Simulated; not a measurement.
Values are calculated unless marked as measured or tabulated.
All-electron atom: Th IX in [Hg] 6p2 (the NIST ground configuration). Code: a radial shooting solver on a logarithmic mesh with Libxc functionals. Model: scalar-relativistic Kohn-Sham, r2SCAN, spin-polarised, spherical densities, finite nucleus; open shells are filled with parallel spins first (spin-orbit coupling, left out, can overturn this in heavy ions); meta-GGA in the generalised Kohn-Sham scheme; Fermi nuclear charge, rms radius 5.7848 fm.

X-ray form factor f0, the Fourier transform of the density (f0(0) = 82):

sin(theta)/lambda (1/angstrom)  f0 (electrons)
0.05                                    81.438
0.1                                     79.821
0.15                                    77.337
0.2                                     74.243
0.25                                    70.807
0.3                                     67.256
0.4                                     60.409
0.5                                     54.328
0.6                                     49.080
0.8                                     40.689
1                                       34.373
1.25                                    28.233
1.5                                     23.374
2                                       17.035

Time and hardware: the run behind this took 0.2 s of wall time on one thread (processor not recorded).
